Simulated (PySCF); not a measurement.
Spectra and structures to be paired. The calculation used TDDFT B3LYP/def2-SVPD, vertical, gas phase, core orbitals frozen in the response (PySCF 2.14.0, density-fitted response routines). Geometries: GFN2-xTB; one conformer of each isolated species. Triplets are in the Tamm–Dancoff approximation. Ions are computed without counter-ions or solvent.

A. `O=C(O)[C@@H]([SiH3])/C(F)=C\F`
B. `CC[n+]1cocc1C#N`
C. `CCn1ncpc1C#N`
D. `CCC/C(F)=C(\C)F`
E. `CC(=O)F`

Lowest singlet levels (six at most, fewer where fewer were computed) with oscillator strengths:

1. 259 nm (f 0.009); 253 nm (f 0.169); 237 nm (f 0.079); 213 nm (f 0.003); 206 nm (f 0.000); 200 nm (f 0.005); T1 3.25 eV
2. 208 nm (f 0.004); 191 nm (f 0.034); 183 nm (f 0.024); 176 nm (f 0.044); 173 nm (f 0.321); 169 nm (f 0.044); T1 4.40 eV
3. 228 nm (f 0.006); 201 nm (f 0.005); 198 nm (f 0.001); 192 nm (f 0.018); 188 nm (f 0.129); 176 nm (f 0.024); T1 4.23 eV
4. 205 nm (f 0.001); 153 nm (f 0.031); 144 nm (f 0.000); 136 nm (f 0.091); 128 nm (f 0.061); 127 nm (f 0.000); T1 5.46 eV
5. 222 nm (f 0.101); 199 nm (f 0.131); 194 nm (f 0.001); 187 nm (f 0.002); 182 nm (f 0.000); 181 nm (f 0.002); T1 4.06 eV

Question: Match each spectrum to its molecule.

Answer: 1 = C, 2 = D, 3 = A, 4 = E, 5 = B.
- A: S1 at 5.45 eV, HOMO→LUMO (76%), HOMO-1→LUMO (12%); Löwdin shares by element: HOMO carbon 52% or more, fluorine 22% (atoms not listed hold the other 26%); LUMO oxygen 29%, carbon 27% or more, silicon 13% (atoms not listed hold the other 31%); HOMO -7.20 and LUMO -0.66 eV.
- B: S1 at 5.58 eV, HOMO→LUMO (93%); Löwdin shares by element: HOMO carbon 53% or more, nitrogen 20% or more (atoms not listed hold the other 26%); LUMO carbon 43% or more, nitrogen 23% or more, oxygen 20%; HOMO -13.11 and LUMO -7.01 eV.
- C: S1 at 4.78 eV, HOMO-2→LUMO (98%); Löwdin shares by element: HOMO phosphorus 36%, carbon 30% or more, nitrogen 10% or more (atoms not listed hold the other 24%); LUMO nitrogen 29% or more, phosphorus 27%, carbon 18% or more (atoms not listed hold the other 26%); HOMO -7.34 and LUMO -2.21 eV.
- D: S1 at 5.95 eV, HOMO→LUMO (79%), HOMO→LUMO+1 (15%); Löwdin shares by element: HOMO carbon 58% or more, fluorine 23% (atoms not listed hold the other 19%); LUMO carbon 31% or more, hydrogen 9% or more (atoms not listed hold the other 59%); HOMO -6.68 and LUMO 0.14 eV.
- E: S1 at 6.05 eV, HOMO→LUMO (99%); Löwdin shares by element: HOMO oxygen 69%, carbon 17%, fluorine 11%; LUMO carbon 49%, oxygen 33%, fluorine 9%; HOMO -8.94 and LUMO -0.93 eV; point group Cs, 2 of its 6 listed states under f = 0.0005.
A and B have S1 within 0.14 eV of each other; their strongest listed levels stand at 6.59 eV (f 0.129) and 6.23 eV (f 0.131).
D and E have S1 within 0.10 eV of each other; their strongest listed levels stand at 7.18 eV (f 0.321) and 9.13 eV (f 0.091).

Run times: 5 timed runs behind this (TDDFT B3LYP/def2-SVPD; inputs of 7 to 18 atoms) took 7.2 s to 2.1 min of wall time each (median 69 s), on one thread of Arm Neoverse N1 or Arm Neoverse V1 (where recorded). Some hosts were shared, so the times are rough.
